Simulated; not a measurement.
Reactions of CH3BO, SMILES `BC=O`.

Program: an electronic-structure code. Geometries: PBE0-D4/def2-TZVP. ΔE: electronic, gas phase. CCSD(T)/CBS is the MP2 limit (def2-TZVPP, def2-QZVPP) plus CCSD(T) − MP2 in def2-TZVPP, frozen cores. This one scheme is used for every species. DFT in def2-TZVPP. Elements past krypton have def2 core potentials. For Ga, Te outer-core shells are correlated without core-valence functions, which leaves a few kJ/mol of doubt a bond. Scalar relativity is left out up to krypton. One conformer a species, not always the lowest.

| reaction | CCSD(T)/CBS(def2) (kJ/mol) |
| --- | --- |
| `BC=O` + `C[SiH2][GaH][CH](O)F` → `[BH2][GaH][SiH2]C` + `O=CC(O)F` | ? |
| `BC=O` + `C[O][AlH][Cl]` → `BC[O][AlH][Cl]` + `C=O` | -7 |
| `BC=O` + `COB(F)Cl` → `O=CBF` + `COBCl` | ? |
| `BC=O` + `[OH][Ga]([SH])[O][SiH3]` → `O=CBO[SiH3]` + `[OH][GaH][SH]` | -79 |
| `BC=O` + `N=C=N` → `BN=C=N` + `C=O` | -122 |
| `BC=O` + `O[Si](O)(O)[TeH]` → `O=CB[TeH]` + `O[SiH](O)O` | -30 |
| `BC=O` + `[CH3][AlH][CH2]F` → `B[CH2][AlH][CH3]` + `O=CF` | -178 |

Q: Fill in the missing values. (Estimate.)

A: The calculation gave: `BC=O` + `C[SiH2][GaH][CH](O)F` → `[BH2][GaH][SiH2]C` + `O=CC(O)F`: -23.3 kJ/mol; `BC=O` + `COB(F)Cl` → `O=CBF` + `COBCl`: -8.0 kJ/mol.

Largest T1 diagnostic: 0.021, for `BC=O`.

Wall-clock times of runs on species here: PBE0-D4/def2-TZVP vibrational analysis (19 runs), 4 s to 3 min each. They ran on 2 to 4 threads of various AMD EPYC, Arm Neoverse and Intel Xeon processors (where recorded), plus one NVIDIA H100 GPU for one of the runs. Some shared hosts and GPUs; development build.
